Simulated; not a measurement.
Two isomers of C3H10BN: A = `BN(C)CC`, B = `CCCBN`.

Gas-phase electronic energies from the program, PBE0-D4/def2-TZVP geometries. CCSD(T)/CBS adds triple-zeta CCSD(T) − MP2 to the extrapolated MP2 energy (def2 sets, frozen cores). DFT in def2-TZVPP. B3LYP here is the variant with VWN-RPA as its local correlation; programs differ in this. One conformer a species, not always the lowest.

Problem. Which is lower in electronic energy at CCSD(T)/CBS, and by how much? (An estimate is asked.)

Solution. Computed: B, by 80.9 kJ/mol.

Problem. Give E(B) − E(A) in kJ/mol with HF/def2-TZVPP, PBE0-D4, ωB97M-V, B3LYP-D4, CCSD(T)/def2-TZVPP, r2SCAN-D4, MP2/def2-TZVPP. (Estimate.)

Solution. The program gave: HF/def2-TZVPP -83.9, PBE0-D4 -82.3, ωB97M-V -82.9, B3LYP-D4 -77.7, CCSD(T)/def2-TZVPP -78.4, r2SCAN-D4 -82.6, MP2/def2-TZVPP -81.2. None reverses the order clearly.

Largest T1 diagnostic: 0.012.

The D4 term adds +3.4 kJ/mol with B3LYP and +1.7 kJ/mol with PBE0; it sums over pairs of atoms, weighted by their polarisabilities, and B3LYP, whose exchange is more repulsive, gets the larger term.

Wall times of runs on species here (15 atoms): PBE0-D4/def2-TZVPP single point (2 runs), 2.5 to 10 s each; PBE0-D4/def2-TZVP vibrational analysis, 17 min. They ran on 4 threads of Arm Neoverse V2 or Intel Xeon at 2.5 GHz. The hosts were shared, and the program was a development build.
